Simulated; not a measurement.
The numbers below are computed, except where a source is named.
Cd+, 47 electrons, occupied as [Kr] 4d10 5s0.5 6s0.5 (fractional occupations, a model configuration). Level of theory: scalar-relativistic Kohn-Sham, PBEsol, spin-polarised, spherical densities, finite nucleus; open shells are filled with parallel spins first (spin-orbit coupling, left out, can overturn this in heavy ions); Fermi nuclear charge, rms radius 4.6087 fm (a radial shooting solver on a logarithmic mesh with Libxc functionals).

Local quantities along the radius. ELF = 1/(1 + alpha^2) is the electron localisation function; alpha = (tau - tau_W)/tau_unif compares the Pauli kinetic energy density with that of the uniform gas (summed over spins); s = |grad rho|/(2 (3 pi^2)^(1/3) rho^(4/3)) is the reduced gradient; 4 pi r^2 rho is in e/bohr; r v_xc is r times the local exchange-correlation potential of spin up (hartree bohr). tau is taken from the large components.

r (bohr)	ELF	alpha	s	4 pi r^2 rho	r v_xc
0.001957	0.999	0.02342	0.5813	4.313	-0.1098
0.002296	0.999	0.02410	0.5565	5.633	-0.1224
0.002673	0.999	0.02503	0.5378	7.222	-0.1361
0.003137	0.999	0.02635	0.5227	9.321	-0.1526
0.003681	0.999	0.02812	0.5120	11.94	-0.1713
0.004285	0.999	0.03035	0.5057	14.97	-0.1913
0.005029	0.999	0.03344	0.5029	18.81	-0.2147
0.005854	0.999	0.03735	0.5040	23.10	-0.2391
0.00687	0.998	0.04287	0.5092	28.28	-0.2671
0.007998	0.998	0.05003	0.5182	33.75	-0.2956
0.009386	0.996	0.06055	0.5322	39.90	-0.3272
0.01101	0.994	0.07572	0.5513	46.12	-0.3600
0.01282	0.991	0.09693	0.5746	51.69	-0.3912
0.01505	0.983	0.1308	0.6047	56.64	-0.4233
0.01752	0.968	0.1812	0.6382	59.97	-0.4516
0.02056	0.934	0.2666	0.6766	61.55	-0.4777
0.02393	0.863	0.3985	0.7108	61.09	-0.4980
0.02808	0.723	0.6192	0.7323	58.86	-0.5140
0.03296	0.531	0.9393	0.7171	55.79	-0.5257
0.03837	0.380	1.277	0.6463	53.47	-0.5367
0.04502	0.315	1.476	0.5138	53.30	-0.5576
0.05241	0.348	1.369	0.3805	56.33	-0.5999
0.06151	0.472	1.057	0.2963	62.79	-0.6700
0.07161	0.621	0.7806	0.2876	70.35	-0.7452
0.08403	0.730	0.6086	0.3333	76.66	-0.8161
0.09861	0.759	0.5639	0.4093	77.99	-0.8664
0.1148	0.703	0.6494	0.4876	73.38	-0.8882
0.1347	0.541	0.9219	0.5390	64.31	-0.8847
0.1568	0.364	1.321	0.4975	56.16	-0.8720
0.184	0.311	1.488	0.3457	52.89	-0.8948
0.2143	0.422	1.170	0.2281	55.95	-0.9854
0.2514	0.622	0.7790	0.2312	61.63	-1.096
0.2951	0.748	0.5808	0.3261	62.84	-1.176
0.3435	0.767	0.5517	0.4628	55.77	-1.191
0.4031	0.660	0.7172	0.6359	41.60	-1.131
0.4693	0.386	1.260	0.7528	27.95	-1.019
0.5507	0.187	2.086	0.5943	19.45	-0.9146
0.6411	0.270	1.644	0.2805	17.99	-0.9904
0.7523	0.584	0.8434	0.2197	19.75	-1.111
0.8829	0.749	0.5795	0.3296	20.32	-1.197
1.028	0.756	0.5689	0.4685	17.99	-1.216
1.206	0.680	0.6853	0.6270	13.53	-1.171
1.404	0.550	0.9054	0.7916	9.119	-1.086
1.648	0.386	1.260	0.9867	5.456	-0.9776
1.918	0.258	1.696	1.208	3.130	-0.8740
2.251	0.170	2.212	1.517	1.641	-0.7665
2.642	0.111	2.826	1.982	0.7996	-0.6481
3.075	0.056	4.087	2.620	0.3714	-0.5342
3.609	0.012	9.041	3.091	0.1605	-0.4700
4.201	0.006	13.05	1.842	0.09454	-0.1988
4.93	0.060	3.971	0.3775	0.09842	-0.5119
5.74	0.639	0.7509	0.6440	0.1146	-0.5616
6.736	0.979	0.1470	1.478	0.1070	-0.6488
7.904	0.998	0.03939	2.643	0.06975	-0.4660
9.202	1.000	0.01351	4.266	0.03395	-0.3868
10.8	1.000	0.004758	7.500	0.01146	-0.3618
12.57	1.000	0.001891	14.29	0.002833	-0.2886
14.75	1.000	0.0007756	32.00	0.0004143	-0.1726

On this mesh the ELF has minima near r = 0.045, 0.18, 0.55, 4.2 bohr, which separate the shells, and maxima near 0.099 (0.76), 0.34 (0.77), 1.0 (0.76).

Time and hardware: the calculation behind this took 0.3 s of wall time on one thread of Arm Neoverse N1. The host was shared with other jobs.
